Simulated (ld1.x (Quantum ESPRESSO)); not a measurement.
## U: excitation energies, all-electron against TM

```
Element                 : uranium
Generator               : ld1.x (Quantum ESPRESSO) 7.5
Type                    : norm-conserving Troullier–Martins (Kleinman–Bylander form)
Functional              : LDA (PZ)
Relativity              : scalar-relativistic
Frozen core             : [Rn]
Valence charge          : 6
Reference configuration : 5f3 6d1 7s1 7p1
Partial waves           : 7s (bound): rc 2.85 bohr; 7p (bound): rc 3.40 bohr; 6d (bound): rc 4.20 bohr; 5f (bound): rc 1.25 bohr
Local potential         : all-electron potential smoothed inside 1.15 bohr (lloc = -1)
Core correction         : Bessel-smoothed model core inside 1.25 bohr
```

Energies are relative to the spin-unpolarised reference configuration 5f3 6d1 7s1 7p1; without spin polarisation the order of configurations can differ from experiment. Spin-polarised rows fill each open shell by Hund’s rule, majority spin first. Not all tests gave a result: 1 of 9 tests not solved or not reliable. Left out of the table: 5f2 6d2 7s1 7p0 (solver errors, printed error -31.4 eV).

```tsv
valence configuration	charge	ΔE all-electron (eV)	error AE − PS (meV)
5f3 6d1 7s2 7p0	0	-3.281	-2.1
5f3 6d1 7s1 7p0	+1	3.651	-3.0
5f3 6d1 7s0 7p0	+2	15.996	-34
5f3 6d1.5 7s1.5 7p0	0	-2.297	-8.5
5f3 6d1 7s1.5 7p0	+0.5	-0.462	-2.0
5f3 6d2 7s0 7p0	+1	5.225	-25
5f3 6d1 7s1 7p1 (spin-polarised)	0	-2.142	+85
5f3 6d1 7s2 7p0 (spin-polarised)	0	-4.619	+79
```

Levels in the configuration 5f3 6d1.5 7s1.5 7p0:

| level | all-electron (eV) | pseudo (eV) |
| --- | --- | --- |
| 5f | -3.070 | -3.010 |
| 6d | -2.237 | -2.222 |
| 7s | -4.246 | -4.247 |

Note: ghost states, extra bound levels that the all-electron valence spectrum of the same l lacks: s at -414.4 eV, p at -207.5 eV, s at -106.0 eV, d at -38.5 eV, p at -25.3 eV. A true bound ghost makes a file unfit for plane-wave use.

Cost: the run behind this took 2.9 s on one thread (processor not recorded).
